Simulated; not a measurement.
Results of a calculation; reference values are marked as such.
All-electron atom: the rhenium ion Re2+ in [Xe] 4f14 5d5.

Level of theory: scalar-relativistic Kohn-Sham, PBEsol, spin-polarised, spherical densities, finite nucleus; open shells are filled with parallel spins first (spin-orbit coupling, left out, can overturn this in heavy ions); Fermi nuclear charge, rms radius 5.3698 fm (a radial shooting solver on a logarithmic mesh with Libxc functionals).

Energy parts (eV):
| part | energy |
|---|---|
| total | -453989.69 |
| kinetic | 501453.87 |
| electron-nucleus | -1122579.53 |
| Hartree | 175987.16 |
| exchange-correlation | -8851.18 |

Orbitals (lengths in bohr, moments of r in powers of bohr; <r^-3> diverges for s and p1/2):
orbital  occ.  eigenvalue (eV)       <r^4>  <r^-3>      <r^2>      <r>
1s up       1        -71626.57   5.464e-07       -  0.0004483  0.01804
1s down     1        -71626.58   5.464e-07       -  0.0004483  0.01804
2s up       1        -12433.37  0.00008176       -   0.006880  0.07625
2s down     1        -12433.12  0.00008176       -   0.006880  0.07624
2p up       3        -10856.82  0.00006456   20790   0.005709  0.06835
2p down     3        -10856.62  0.00006456   20790   0.005709  0.06835
3s up       1        -2890.850    0.002996       -    0.04461   0.1975
3s down     1        -2890.764    0.002996       -    0.04460   0.1975
3p up       3        -2425.771    0.003234    4660    0.04542   0.1979
3p down     3        -2425.675    0.003234    4660    0.04542   0.1979
3d up       5        -1897.444    0.002495   595.2    0.03765   0.1793
3d down     5        -1897.272    0.002495   595.2    0.03765   0.1793
4s up       1        -615.8699     0.06971       -     0.2193   0.4407
4s down     1        -615.6420     0.06970       -     0.2193   0.4407
4p up       3        -463.2370     0.09300    1091     0.2499   0.4687
4p down     3        -463.0207     0.09290    1091     0.2498   0.4687
4d up       5        -271.5400      0.1353   119.7     0.2898   0.5002
4d down     5        -271.2810      0.1347   119.8     0.2894   0.5000
4f up       7         -58.8277      0.4143   20.90     0.4236   0.5828
4f down     7         -58.3243      0.3890   21.06     0.4148   0.5781
5s up       1        -102.5326       2.168       -      1.215    1.040
5s down     1        -100.3557       2.090       -      1.194    1.031
5p up       3         -64.6501       4.229   160.9      1.663    1.212
5p down     3         -61.7726       4.061   166.8      1.628    1.199
5d up       5         -22.7044       23.16   8.863      3.641    1.766
5d down     0         -19.0518       25.49   9.048      3.747    1.783
6s up       0         -20.9383       90.86       -      7.864    2.649
6p up       0         -13.8384       230.0   19.56      12.44    3.328

The highest occupied level is 5d up at -22.704 eV. The spin density at the nucleus is -23.93 e/bohr^3 (1s -0.18, 2s -1.76, 3s 0.11, 4s 1.77, 5s -23.86). Summed over all electrons, <r^2> = 41.98 bohr^2, which gives a Langevin (diamagnetic) susceptibility term of -33.2 x 10^-6 cm^3/mol.

Run time: the run behind this took 0.32 s of wall time on one thread (processor not recorded).
